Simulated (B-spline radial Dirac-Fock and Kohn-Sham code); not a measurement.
Magnetic form factor of the 5d shell of Fr¹⁶⁺

System: francium as Fr¹⁶⁺ in the configuration 1s2 2s2 2p6 3s2 3p6 3d10 4s2 4p6 4d10 4f14 5s2 5p6 5d3.

Method: Dirac-Fock densities. Computed with a radial atomic solver. ⟨j_K⟩ is the integral of the 5d radial density with the spherical Bessel function j_K(4πsr), s = sin θ/λ.

```csv
s (Å⁻¹),⟨j0⟩,⟨j2⟩,⟨j4⟩
0,1.0000,0.0000,0.0000
0.06,0.9760,0.0096,0.0000
0.07,0.9674,0.0129,0.0001
0.08,0.9577,0.0168,0.0001
0.1,0.9345,0.0259,0.0002
0.12,0.9069,0.0366,0.0005
0.15,0.8578,0.0553,0.0011
0.18,0.8008,0.0765,0.0023
0.22,0.7154,0.1071,0.0049
0.26,0.6228,0.1383,0.0089
0.32,0.4796,0.1819,0.0182
0.38,0.3422,0.2164,0.0315
0.46,0.1850,0.2414,0.0544
0.56,0.0478,0.2359,0.0864
0.68,-0.0289,0.1871,0.1186
0.82,-0.0329,0.1075,0.1339
0.99,0.0084,0.0288,0.1166
1.2,0.0446,-0.0102,0.0673
1.45,0.0413,-0.0018,0.0171
```

Radial moments of the shell: ⟨r²⟩ = 0.9141, ⟨r⁴⟩ = 1.181, ⟨r⁶⟩ = 2.002 in powers of bohr.
